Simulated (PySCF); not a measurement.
## A survey of 15N NMR shifts

Equivalent nuclei averaged, isolated molecule, a single conformation, non-relativistic Hamiltonian. Shieldings: GIAO PBE0/pcSseg-1; coordinates at the GFN2-xTB level; PySCF 2.14.0 with density-fitted response routines.

Shieldings were converted by a linear fit to measured shifts: 15N: δ = -148.07 − 0.921σ (rms 6.3 ppm, 71 shifts vs CH3NO2, solution or neat liquid). Occasional misses reach two or three times the rms, and more in compound classes unlike the fitted ones.

Task: Give the 15N shifts of `CSc1nn(C)nc1C`, `CCCN(C)N[SiH3]`, `C/C(F)=C(\C)C(=O)N(C)C`, `CCn1ncc(SC)n1`, `CCn1cc(SC)nn1`, `C=Cc1cpcc(SC)n1`, `[SiH3]c1nncc(Cl)n1`.

Result: 
```
                                                compound                             environment  δ (ppm)
 [CH3:1][S:2][c:3]1[n:4][n:5]([CH3:6])[n:7][c:8]1[CH3:9]  N7: pyridine-type nitrogen of an azole    -58.2
 [CH3:1][S:2][c:3]1[n:4][n:5]([CH3:6])[n:7][c:8]1[CH3:9]  N4: pyridine-type nitrogen of an azole    -71.6
 [CH3:1][S:2][c:3]1[n:4][n:5]([CH3:6])[n:7][c:8]1[CH3:9]          N5: pyrrole-type ring nitrogen   -156.3
       [CH3:1][CH2:2][CH2:3][N:4]([CH3:5])[NH:6][SiH3:7]           N4: nitrogen bonded to O or N   -307.3
       [CH3:1][CH2:2][CH2:3][N:4]([CH3:5])[NH:6][SiH3:7]           N6: nitrogen bonded to O or N   -314.6
                                  C/C(F)=C(\C)C(=O)N(C)C                     amide-type nitrogen   -280.0
[CH3:1][CH2:2][n:3]1[n:4][cH:5][c:6]([S:7][CH3:8])[n:9]1  N4: pyridine-type nitrogen of an azole    -56.5
[CH3:1][CH2:2][n:3]1[n:4][cH:5][c:6]([S:7][CH3:8])[n:9]1  N9: pyridine-type nitrogen of an azole    -78.3
[CH3:1][CH2:2][n:3]1[n:4][cH:5][c:6]([S:7][CH3:8])[n:9]1          N3: pyrrole-type ring nitrogen   -137.7
[CH3:1][CH2:2][n:3]1[cH:4][c:5]([S:6][CH3:7])[n:8][n:9]1  N9: pyridine-type nitrogen of an azole    -24.6
[CH3:1][CH2:2][n:3]1[cH:4][c:5]([S:6][CH3:7])[n:8][n:9]1  N8: pyridine-type nitrogen of an azole    -54.2
[CH3:1][CH2:2][n:3]1[cH:4][c:5]([S:6][CH3:7])[n:8][n:9]1          N3: pyrrole-type ring nitrogen   -139.1
                                         C=Cc1cpcc(SC)n1             pyridine-type ring nitrogen   -100.7
       [SiH3:1][c:2]1[n:3][n:4][cH:5][c:6]([Cl:7])[n:8]1         N4: pyridine-type ring nitrogen     58.3
       [SiH3:1][c:2]1[n:3][n:4][cH:5][c:6]([Cl:7])[n:8]1         N3: pyridine-type ring nitrogen     15.6
       [SiH3:1][c:2]1[n:3][n:4][cH:5][c:6]([Cl:7])[n:8]1         N8: pyridine-type ring nitrogen    -76.8
```

Time and hardware: 7 timed runs behind this (PBE0/pcSseg-1 NMR shielding; inputs of 12 to 22 atoms) took 20 s to 1.8 min of wall time each (median 45 s), on one thread of Intel Xeon Platinum 8259CL (where recorded). Some hosts were shared with other jobs, which can slow a run.
